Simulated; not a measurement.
Born–Oppenheimer molecular dynamics of C₂H₆B₂ (10 atoms, charge 0, multiplicity 1). It starts from a relaxed structure.

All numbers below come from RKS PBE-D4/STO-3G.

- ensemble: NVT, Langevin thermostat
- time step: 0.25 fs
- steps asked: 300
- set temperature: 700 K
- friction: 0.02 /fs
- temperature schedule: 75 steps to 700 K, then 225 steps to 1400 K
- seed: 564634

Frames 2.5 fs apart, positions in Å, forces in eV/Å.

Velocities at 0.0 fs (Å/ps):

```
B -0.70 4.69 -4.18
C -0.08 -5.87 -2.44
C -2.91 2.46 -4.56
B 6.66 1.94 6.96
H -37.43 17.14 56.36
H 2.77 21.16 5.32
H 14.78 35.21 -38.22
H 14.75 -44.45 10.98
H -4.77 -30.51 22.23
H -18.49 -28.95 -3.06
```

```xyz
10
Properties=species:S:1:pos:R:3:forces:R:3 time_fs=0.0 energy_less_start_eV=0.000 T=630
B -1.169 1.604 -0.283 0.00 0.00 0.00
C 0.004 0.675 0.130 0.00 0.00 0.00
C 0.019 -0.682 -0.140 0.00 0.00 0.00
B 1.183 -1.616 0.287 0.00 0.00 0.00
H -2.087 1.147 -0.868 0.00 0.00 0.00
H -1.154 2.755 -0.020 0.00 0.00 0.00
H 0.883 1.082 0.673 0.00 0.00 0.00
H -0.860 -1.088 -0.683 0.00 0.00 0.00
H 1.151 -2.772 0.053 0.00 0.00 0.00
H 2.111 -1.157 0.855 0.00 0.00 0.00
10
Properties=species:S:1:pos:R:3:forces:R:3 time_fs=2.5 energy_less_start_eV=0.219 T=479
B -1.172 1.616 -0.293 0.28 0.87 1.05
C 0.007 0.661 0.117 0.00 1.91 -0.40
C 0.014 -0.679 -0.144 1.43 -1.38 0.53
B 1.202 -1.613 0.307 -2.09 -1.58 -1.23
H -2.163 1.199 -0.749 -0.22 -0.26 -0.35
H -1.135 2.800 -0.006 0.13 -0.98 -0.40
H 0.923 1.162 0.561 -0.62 -0.80 -0.10
H -0.827 -1.176 -0.647 -0.57 0.27 -0.16
H 1.155 -2.810 0.105 -0.04 0.95 0.04
H 2.084 -1.222 0.872 1.69 0.99 1.02
10
Properties=species:S:1:pos:R:3:forces:R:3 time_fs=5.0 energy_less_start_eV=0.297 T=459
B -1.170 1.630 -0.294 -0.28 0.16 1.22
C 0.014 0.647 0.099 -0.78 2.96 -1.09
C 0.024 -0.680 -0.148 1.43 -2.75 0.53
B 1.214 -1.618 0.325 -0.30 -0.21 -0.16
H -2.236 1.219 -0.637 0.43 0.00 -0.23
H -1.089 2.808 -0.009 0.13 -0.84 -0.51
H 0.931 1.191 0.433 -0.04 -0.78 0.38
H -0.820 -1.242 -0.603 -0.36 0.69 0.02
H 1.194 -2.795 0.140 -0.24 0.30 -0.15
H 2.146 -1.241 0.938 0.00 0.46 -0.01
10
Properties=species:S:1:pos:R:3:forces:R:3 time_fs=7.5 energy_less_start_eV=0.475 T=451
B -1.164 1.652 -0.289 -0.85 -2.02 1.05
C 0.026 0.640 0.077 -1.53 2.95 -1.65
C 0.039 -0.691 -0.150 0.77 -2.91 0.63
B 1.228 -1.619 0.338 1.30 1.29 0.80
H -2.281 1.226 -0.535 1.06 0.35 -0.17
H -1.035 2.781 -0.041 0.20 0.65 -0.28
H 0.944 1.196 0.312 0.68 -0.47 0.72
H -0.848 -1.273 -0.534 0.17 0.95 0.16
H 1.230 -2.764 0.165 -0.33 -0.76 -0.32
H 2.215 -1.231 0.992 -1.48 -0.03 -0.95
10
Properties=species:S:1:pos:R:3:forces:R:3 time_fs=10.0 energy_less_start_eV=0.333 T=576
B -1.157 1.666 -0.279 0.12 -2.17 1.21
C 0.030 0.651 0.049 -0.17 1.63 -1.46
C 0.058 -0.711 -0.145 0.61 -0.59 1.09
B 1.254 -1.607 0.349 0.95 0.76 0.45
H -2.258 1.254 -0.432 0.17 0.14 -0.39
H -0.947 2.775 -0.074 0.09 1.17 -0.26
H 0.999 1.177 0.247 -0.14 -0.57 0.49
H -0.869 -1.227 -0.463 -0.18 0.13 -0.15
H 1.260 -2.759 0.166 -0.22 -0.49 -0.19
H 2.221 -1.196 0.994 -1.23 -0.01 -0.80
10
Properties=species:S:1:pos:R:3:forces:R:3 time_fs=12.5 energy_less_start_eV=0.303 T=491
B -1.151 1.667 -0.271 1.92 0.11 1.16
C 0.031 0.674 0.011 0.91 -0.94 -1.00
C 0.075 -0.736 -0.141 0.18 2.19 1.33
B 1.279 -1.587 0.363 -0.79 -1.04 -1.06
H -2.221 1.280 -0.352 -1.29 -0.28 -0.43
H -0.846 2.813 -0.146 -0.50 -0.20 -0.41
H 1.030 1.148 0.217 -0.42 -0.25 0.28
H -0.890 -1.178 -0.406 -0.43 -0.59 -0.36
H 1.298 -2.760 0.151 -0.13 0.27 0.08
H 2.180 -1.164 0.944 0.55 0.72 0.41
10
Properties=species:S:1:pos:R:3:forces:R:3 time_fs=15.0 energy_less_start_eV=0.434 T=449
B -1.135 1.672 -0.258 0.32 0.49 0.48
C 0.032 0.693 -0.027 1.36 -3.09 -0.52
C 0.083 -0.752 -0.130 -1.22 3.22 1.06
B 1.298 -1.580 0.376 -1.98 -1.31 -1.95
H -2.251 1.264 -0.309 0.18 0.33 -0.20
H -0.793 2.836 -0.219 -0.79 -0.71 -0.25
H 1.042 1.095 0.179 0.05 0.41 0.23
H -0.931 -1.157 -0.354 0.38 -0.60 -0.22
H 1.333 -2.743 0.147 -0.02 0.09 0.22
H 2.152 -1.095 0.901 1.72 1.15 1.13
10
Properties=species:S:1:pos:R:3:forces:R:3 time_fs=17.5 energy_less_start_eV=0.408 T=496
B -1.120 1.680 -0.243 -0.99 0.08 -0.15
C 0.041 0.699 -0.068 1.82 -3.22 0.15
C 0.085 -0.747 -0.111 -2.47 2.44 0.49
B 1.304 -1.583 0.378 0.02 1.70 -0.56
H -2.275 1.268 -0.273 1.14 0.61 -0.04
H -0.802 2.838 -0.292 -0.59 -0.47 -0.01
H 1.065 1.072 0.147 -0.10 0.55 0.05
H -0.962 -1.164 -0.319 1.27 -0.20 0.00
H 1.379 -2.709 0.156 0.08 -1.02 0.10
H 2.179 -0.952 0.890 -0.17 -0.46 -0.04
10
Properties=species:S:1:pos:R:3:forces:R:3 time_fs=20.0 energy_less_start_eV=0.411 T=554
B -1.115 1.694 -0.233 1.13 -0.04 -0.54
C 0.065 0.690 -0.104 1.51 -1.51 0.66
C 0.071 -0.728 -0.092 -1.01 1.22 0.30
B 1.306 -1.584 0.369 1.36 2.92 0.25
H -2.209 1.321 -0.231 -0.76 -0.20 0.07
H -0.840 2.840 -0.371 -0.23 -0.10 0.15
H 1.104 1.068 0.116 -0.61 0.31 -0.14
H -0.932 -1.159 -0.305 0.15 -0.40 -0.08
H 1.446 -2.731 0.182 -0.08 -0.34 0.16
H 2.208 -0.827 0.887 -1.45 -1.86 -0.83
10
Properties=species:S:1:pos:R:3:forces:R:3 time_fs=22.5 energy_less_start_eV=0.380 T=517
B -1.110 1.711 -0.218 1.96 -0.61 -1.04
C 0.093 0.674 -0.138 0.05 0.60 0.83
C 0.055 -0.710 -0.074 0.91 -0.12 0.26
B 1.310 -1.576 0.358 0.83 1.33 -0.13
H -2.188 1.354 -0.184 -1.42 -0.59 0.29
H -0.908 2.848 -0.445 0.18 0.14 0.27
H 1.111 1.084 0.064 -0.18 0.16 -0.08
H -0.892 -1.174 -0.298 -1.24 -0.64 -0.21
H 1.503 -2.768 0.207 -0.46 1.00 0.20
H 2.170 -0.833 0.843 -0.63 -1.27 -0.40
10
Properties=species:S:1:pos:R:3:forces:R:3 time_fs=25.0 energy_less_start_eV=0.493 T=328
B -1.099 1.722 -0.203 -0.04 -1.59 -1.35
C 0.122 0.666 -0.172 -2.02 1.27 0.83
C 0.048 -0.699 -0.057 0.00 -1.69 -0.40
B 1.313 -1.567 0.342 -1.39 -0.85 -1.07
H -2.231 1.321 -0.137 0.60 0.06 0.32
H -0.978 2.862 -0.488 0.42 0.05 0.39
H 1.096 1.088 0.018 1.31 0.52 0.15
H -0.917 -1.204 -0.304 -0.01 0.25 0.25
H 1.550 -2.757 0.249 -0.75 0.96 -0.05
H 2.106 -0.911 0.779 1.90 1.03 0.94
10
Properties=species:S:1:pos:R:3:forces:R:3 time_fs=27.5 energy_less_start_eV=0.512 T=418
B -1.098 1.730 -0.202 -0.57 -1.82 -1.31
C 0.139 0.664 -0.200 -0.91 1.98 1.26
C 0.034 -0.698 -0.044 -0.12 -1.65 -0.75
B 1.301 -1.563 0.319 -0.71 0.58 -0.23
H -2.244 1.268 -0.074 1.46 0.58 0.14
H -1.007 2.886 -0.504 0.34 -0.43 0.49
H 1.161 1.084 -0.011 -0.27 -0.10 -0.18
H -0.940 -1.207 -0.298 0.33 0.50 0.44
H 1.537 -2.710 0.289 -0.69 -0.39 -0.29
H 2.154 -0.933 0.740 1.14 0.75 0.44
```

Of the whole run (75 fs, mean temperature of the second half 681 K): The schedule's set-point averaged 1167 K over the second half and the system 681 K, so it lags behind the ramp. A run of 0.075 ps of so small a system gives no equilibrium averages. Limits of this set-up: minimal basis.

Time of the run: 3.7 min on 1 thread of Arm Neoverse V2 (shared host), peak memory 0.08 GiB.
